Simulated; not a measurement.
Program: an electronic-structure code. Geometries: PBE0-D4/def2-TZVP. ΔE: electronic, gas phase. CCSD(T)/CBS is the MP2 limit (def2-TZVPP, def2-QZVPP) plus CCSD(T) − MP2 in def2-TZVPP, frozen cores. This one scheme is used for every species. DFT in def2-TZVPP. def2 core potentials past Kr. For Sn outer-core shells are correlated without core-valence functions, which leaves a few kJ/mol of doubt a bond. One conformer a species, not always the lowest.

`Cl[SiH2][SnH3]` + `CNBF` → `FBN[CH2][SnH3]` + `[SiH3]Cl`  (formal exchange of groups at the Sn–Si bond)

```
             level  ΔE (kcal/mol)
        r2SCAN0-D4           14.2
          PBE-QIDH           13.7
RPA@PBE/def2-TZVPP           10.4
       HF/def2-SVP           14.7
      MP2/def2-SVP           12.0
CCSD(T)/def2-TZVPP           11.6
SCS-MP2/def2-QZVPP           11.2
     MP2/CBS(def2)           11.7
```

Q: What does CCSD(T)/CBS give? (Best estimate.)

A: the program gave: +12.3 kcal/mol. The listed levels differ from it by 1.9, 1.4, -1.9, 2.4, -0.3, -0.7, -1.1, -0.6 kcal/mol.

Q: What do rigid-rotor, harmonic-oscillator terms from PBE0-D4/def2-TZVP frequencies (298.15 K, 1 bar) make of the CCSD(T)/CBS value? (Estimate.)

A: the program gave: ΔZPE = -1.7 kcal/mol, ΔH = +10.4 kcal/mol, ΔS = -15 J/(mol·K), ΔG = +11.4 kcal/mol. Modes under 50 cm⁻¹ make the entropy rough.

Largest T1 diagnostic among the species: 0.013.

In def2-TZVPP, CCSD(T) changes the Hartree–Fock value by −1.9 kcal/mol (the triples alone add −0.4 kcal/mol) and MP2 changes it by −2.4 kcal/mol. Leaving LDA and LC-ωPBE aside and taking each functional with its dispersion term where it has one, the values, not all of them listed here, spread over 2.3 kcal/mol, from BLYP-D4 to HSE06-D4.

CCSD(T)/CBS has its own doubt, a few kJ/mol and more with outer-core shells, so smaller differences from it don't rank the levels.

Wall times of runs on species here (5 to 12 atoms): HSE06-D4/def2-TZVPP single point, 1.3 s on 2 threads; CCSD(T)/def2-SVP single point (4 runs), 0.91 to 14 s each on 2 to 4 threads; PBE0-D4/def2-TZVP relaxation (4 runs), 5.5 to 98 s each on 2 to 4 threads; PBE0-D4/def2-TZVP vibrational analysis (4 runs), 13 s to 3.5 min each on 2 to 4 threads. They ran on various AMD EPYC and Arm Neoverse processors (where recorded). Some hosts were shared, so the times are rough. The program was a development build.
